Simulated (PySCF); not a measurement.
An unknown gives this computed stick spectrum. Level of theory: TDDFT CAM-B3LYP/def2-SVPD, vertical, gas phase, core orbitals frozen in the response in PySCF. Geometries: GFN2-xTB, one conformer each.

```
state  E (eV)  λ (nm)      f
   S1    6.21   199.7  0.033
   S2    6.27   197.8  0.033
   S3    6.47   191.6  0.014
   S4    6.59   188.3  0.018
   S5    6.81   182.0  0.013
   S6    7.16   173.2  0.016
   S7    7.26   170.9  0.027
   S8    7.43   166.9  0.051
```

Problem. Which structure fits? All have the formula C4H11NSSi.
A. `C=N[SiH2][C@@H](C)CS`
B. `C=C[C@H](C)N[SiH2]S`
C. `N(C)[SiH2]SC(C)=C`
D. `CS[Si@@H]1CCCN1`
E. `CN[Si@@H]1C[C@H](C)S1`

Solution. B. Its S1, at 6.21 eV, is the highest among the candidates; the nearest of the others has S1 at 5.67 eV. S1 is HOMO-1→LUMO (35%), HOMO→LUMO (24%), HOMO-1→LUMO+1 (13%). Löwdin shares by element: HOMO nitrogen 48%, carbon 17% or more, silicon 9% (atoms not listed hold the other 26%); LUMO sulfur 31%, carbon 18% or more, silicon 15% (atoms not listed hold the other 36%). At the same level the other candidates give, for their lowest levels:
- `C=N[SiH2][C@@H](C)CS`: 4.01 eV (f 0.001); 5.51 eV (f 0.004); 6.07 eV (f 0.031); 6.34 eV (f 0.024); 6.45 eV (f 0.013); T1 3.41 eV; HOMO -7.99, LUMO 0.16 eV
- `C=C(C)S[SiH2]NC`: 5.67 eV (f 0.080); 5.92 eV (f 0.002); 5.98 eV (f 0.041); 6.08 eV (f 0.025); 6.39 eV (f 0.027); T1 4.04 eV; HOMO -7.62, LUMO 0.89 eV
- `CN[Si@@H]1C[C@H](C)S1`: 5.32 eV (f 0.001); 5.81 eV (f 0.005); 5.91 eV (f 0.015); 6.36 eV (f 0.018); 6.66 eV (f 0.031); T1 4.93 eV; HOMO -7.86, LUMO 0.89 eV
- `CS[Si@@H]1CCCN1`: 5.49 eV (f 0.004); 6.01 eV (f 0.002); 6.33 eV (f 0.043); 6.58 eV (f 0.018); 6.79 eV (f 0.010); T1 5.15 eV; HOMO -7.83, LUMO 1.02 eV

The values belong to the conformer `[CH2:1]=[CH:2][C@H:3]([CH3:4])[NH:5][SiH2:6][SH:7]`: C1–C2–C3–C4 -124°, C2–C3–N5–Si6 -82°, C3–N5–Si6–S7 180°, H–S7–Si6–N5 50°.
Triplets come from the Tamm–Dancoff approximation.

Without π bonds the low states are Rydberg-like; a valence basis with one diffuse set may place them up to an eV too high.

Cost: 5 timed runs behind this (TDDFT CAM-B3LYP/def2-SVPD; inputs of 18 atoms) took 69 s to 2.2 min of wall time each (median 89 s), on one thread of various Arm Neoverse and Intel Xeon processors (where recorded). Some hosts were shared, so the times are rough.
